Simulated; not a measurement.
Values are calculated unless marked as measured or tabulated.
Species: Fr III. Configuration: [Xe] 4f14 5d9 6s2 6p5 7s1 (not the ground configuration). Level of theory: scalar-relativistic Kohn-Sham, revPBE, spin-unpolarised, spherical densities, point nucleus (a radial shooting solver on a logarithmic mesh with Libxc functionals).

Unscreened Slater integrals over Kohn-Sham orbitals (eV). Empty in this configuration: 6d.

\begin{tabular}{lr}
integral & value \\ \hline
F0(7s,7s) & 6.3247 \\
F0(7s,6p) & 7.6022 \\
G1(7s,6p) & 0.84719 \\
F0(7s,6s) & 7.8137 \\
G0(7s,6s) & 0.39148 \\
F0(7s,5d) & 8.1989 \\
G2(7s,5d) & 0.36925 \\
F0(7s,6d) & 6.9479 \\
G2(7s,6d) & 2.6108 \\
F0(6p,6p) & 11.973 \\
F2(6p,6p) & 6.5752 \\
F0(6p,6s) & 13.017 \\
G1(6p,6s) & 8.2056 \\
F0(6p,5d) & 14.564 \\
F2(6p,5d) & 4.9092 \\
G1(6p,5d) & 1.5850 \\
G3(6p,5d) & 1.4729 \\
F0(6p,6d) & 9.3528 \\
F2(6p,6d) & 4.4288 \\
G1(6p,6d) & 4.6720 \\
G3(6p,6d) & 2.9562 \\
F0(6s,6s) & 14.546 \\
F0(6s,5d) & 17.094 \\
G2(6s,5d) & 3.1617 \\
F0(6s,6d) & 9.7365 \\
G2(6s,6d) & 2.2631 \\
F0(5d,5d) & 24.088 \\
F2(5d,5d) & 12.777 \\
F4(5d,5d) & 8.6628 \\
F0(5d,6d) & 10.311 \\
F2(5d,6d) & 2.2710 \\
F4(5d,6d) & 0.97242 \\
G0(5d,6d) & 0.42995 \\
G2(5d,6d) & 0.56086 \\
G4(5d,6d) & 0.47622 \\
F0(6d,6d) & 8.0644 \\
F2(6d,6d) & 4.3304 \\
F4(6d,6d) & 2.9066 \\
\end{tabular}

Derived for the open shells (J is the average intra-shell exchange parameter used in DFT+U). 5d: Racah B = F2/49 - 5 F4/441 = 0.1625 eV, C = 35 F4/441 = 0.6875 eV, C/B = 4.23, F4/F2 = 0.678, J = (F2 + F4)/14 = 1.531 eV. 6p: J = F2/5 = 1.315 eV.

Cost: the calculation behind this took 0.23 s (wall time) on one thread (processor not recorded).
